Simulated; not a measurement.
Polarisabilities and homonuclear dispersion coefficients (atomic units). Level of theory: scalar-relativistic Kohn-Sham, LDA (Slater exchange, VWN5 correlation), spin-unpolarised, spherical densities, finite nucleus; Fermi nuclear charge, rms radius of each element as measured or else 0.836 A^(1/3) + 0.57 fm (a radial shooting solver on a logarithmic mesh with Libxc functionals). Response by self-consistent Sternheimer equations with the Hartree and adiabatic LDA kernel, the relativistic mass of each level held fixed and spin-orbit coupling left out. For heavy and open-shell atoms this level of theory can miss by tens of per cent. "Uncoupled" leaves out the induced potential. Quadrupole and octupole values are given only where no p, d or f shell is open.

Er2+: configuration [Xe] 4f12; alpha1 (bohr^3) 8.320; alpha1, uncoupled 20.83; C6 41.23
C2+: configuration [He] 2s2; alpha1 (bohr^3) 4.249; alpha1, uncoupled 8.005; alpha2 (bohr^5) 5.468; alpha3 (bohr^7) 18.21; C6 6.503; C8 61.48
Sn: configuration [Kr] 4d10 5s2 5p2; alpha1 (bohr^3) 63.31; alpha1, uncoupled 93.72; C6 687.9; recommended alpha1 53 +/- 6
Cd+: configuration [Kr] 4d10 5s1; alpha1 (bohr^3) 20.56; alpha1, uncoupled 34.06; alpha2 (bohr^5) 105.7; alpha3 (bohr^7) 1128; C6 123.1; C8 3501
Rn: configuration [Rn]; alpha1 (bohr^3) 35.61; alpha1, uncoupled 60.11; alpha2 (bohr^5) 305.0; alpha3 (bohr^7) 5695; C6 440.1; C8 19480; recommended alpha1 35 +/- 2
S: configuration [Ne] 3s2 3p4; alpha1 (bohr^3) 21.60; alpha1, uncoupled 32.38; C6 150.0; recommended alpha1 19.4 +/- 0.1
F2+: configuration [He] 2s2 2p3; alpha1 (bohr^3) 1.175; alpha1, uncoupled 1.607; C6 1.550

Recommended values: Schwerdtfeger and Nagle, table of static dipole polarisabilities (2023 update), measured or computed.

Beside tabulated values, note that spin-unpolarised runs miss the spin-polarisation part of the exchange energy of open shells.

Run times: 7 timed runs behind this needed 0.16 to 2.1 s of wall time each (median 1.1 s), on one thread (processor not recorded).
